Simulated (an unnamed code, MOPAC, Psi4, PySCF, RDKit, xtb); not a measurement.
Complex: CHN (SMILES C#N) (first 3 atoms) with GeH4 (SMILES [GeH4]); geometry from B3LYP-D3(BJ)/def2-TZVP, rigid monomers moved along the line of their centres of mass till H3···H8 is 3.14 Å.
(charge 0, multiplicity 1):
```csv
atom,x (Å),y (Å),z (Å)
C,-0.1556,-0.0408,0.5189
N,-0.3097,0.4319,-0.5140
H,-0.0117,-0.4775,1.4829
Ge,0.1858,-0.0301,5.6239
H,-0.4655,1.2047,4.9853
H,-0.7293,-0.6077,6.7100
H,1.5507,0.3414,6.2158
H,0.3924,-1.0968,4.5300
```

| level | interaction energy (kcal/mol) | minus MP2/CBS(aug-cc-pVDZ, aug-cc-pVTZ) + ΔCCSD(T)/aug-cc-pVDZ | cost |
|---|---|---|---|
| UFF | -0.31 | 0.11 | - |
| GFN-FF | -0.26 | 0.16 | - |
| AM1 | -0.03 | 0.38 | - |
| PM3 | -0.27 | 0.15 | - |
| PM6 | 0.04 | 0.46 | - |
| PM7 | 0.05 | 0.47 | - |
| GFN1-xTB | -0.96 | -0.54 | - |
| GFN2-xTB | -0.56 | -0.14 | - |
| HF/STO-3G (no counterpoise) | -0.07 | 0.35 | - |
| HF/6-31G* | -0.18 | 0.24 | - |
| HF/6-31G* (no counterpoise) | -0.24 | 0.17 | - |
| HF/aug-cc-pVDZ | -0.17 | 0.25 | - |
| HF/aug-cc-pVTZ | -0.18 | 0.24 | - |
| PBE/def2-TZVPPD | -0.32 | 0.10 | ×1 |
| PBE-D3(BJ)/def2-TZVPPD | -0.57 | -0.15 | ×1 |
| PBE-D4/def2-TZVPPD | -0.47 | -0.05 | ×1 |
| BP86/6-31G* (no counterpoise) | -0.05 | 0.36 | - |
| r2SCAN/def2-TZVPPD | -0.21 | 0.21 | ×2 |
| r2SCAN-D3(BJ)/def2-TZVPPD | -0.36 | 0.06 | ×2 |
| r2SCAN-D4/def2-TZVPPD | -0.32 | 0.10 | ×2 |
| B3LYP/3-21G (no counterpoise) | -0.29 | 0.13 | - |
| B3LYP/6-31G* | -0.13 | 0.29 | - |
| B3LYP/def2-TZVPPD | -0.11 | 0.31 | ×2 |
| B3LYP-D3(BJ)/def2-TZVPPD | -0.46 | -0.04 | ×2 |
| PBE0/def2-TZVPPD | -0.28 | 0.14 | ×1 |
| PBE0-D3(BJ)/def2-TZVPPD | -0.54 | -0.12 | ×1 |
| PBE0-D4/def2-TZVPPD | -0.45 | -0.03 | ×1 |
| M06-2X/6-31G* (no counterpoise) | -0.40 | 0.01 | - |
| wB97X-V/def2-TZVPPD | -0.39 | 0.02 | ×3 |
| MP2/6-31G* | -0.28 | 0.13 | - |
| MP2/6-31G* (no counterpoise) | -0.41 | 0.01 | - |
| MP2/aug-cc-pVDZ | -0.39 | 0.02 | - |
| MP2/aug-cc-pVTZ | -0.41 | 0.01 | ×1 |
| MP2/CBS(aug-cc-pVDZ, aug-cc-pVTZ) | -0.42 | 0.00 | - |
| SCS-MP2/aug-cc-pVDZ | -0.33 | 0.09 | - |
| SCS-MP2/aug-cc-pVTZ | -0.35 | 0.07 | - |
| CCSD/aug-cc-pVDZ | -0.36 | 0.06 | - |
| CCSD(T)/aug-cc-pVDZ | -0.39 | 0.03 | ×5 |
| MP2/CBS(aug-cc-pVDZ, aug-cc-pVTZ) + ΔCCSD(T)/aug-cc-pVDZ | -0.42 | 0.00 | ×6 |
| SAPT0/aug-cc-pVDZ | -0.43 | -0.01 | - |

 The comparison column counts from a level with limits of its own.

The rows run from -0.96 (GFN1-xTB) to 0.05 kcal/mol (PM7). In aug-cc-pVDZ the value moves HF -0.17, MP2 -0.39, CCSD -0.36, CCSD(T) -0.39, a shift of -0.22 from HF to CCSD(T). From aug-cc-pVDZ to aug-cc-pVTZ MP2 changes by -0.02. The dispersion term adds -0.25 in PBE-D3(BJ), -0.15 in PBE-D4, -0.16 in r2SCAN-D3(BJ). The 5 functionals in def2-TZVPPD without D3 or D4 span 0.29, from wB97X-V to B3LYP.

Counterpoise-corrected where a basis set is named; no monomer relaxation. Rows marked so take none. RDKit's UFF carries no charges.

Cores are frozen in the correlated methods. Filled d and f shells under p-block atoms count as core. CBS: X⁻³ extrapolation of the correlation energy, Hartree–Fock from the larger set. Rows in 3-21G, 6-31G*, STO-3G carry no dispersion term and start afresh at each structure (6-31G* with six Cartesian d functions); the Pople sets are all-electron and without relativity. MP2/6-31G* freezes PySCF's default core, which leaves 3d correlated. The state reached by AM1, PM3, PM6, PM7 isn't checked; PM7 holds dispersion and hydrogen-bond terms.

Codes used: unnamed code; MOPAC for AM1, PM3, PM6, PM7 (differences of heats of formation); Psi4 for SAPT; PySCF for 3-21G rows, 6-31G* rows, STO-3G rows, the dispersion terms; RDKit for the force fields; xtb for the GFN methods. Values without a source in brackets are computed.

Costs are rough ratios of core time to PBE/def2-TZVPPD (about 8 s over the structures, on one shared machine); a dash marks a level with no comparable run of its own.
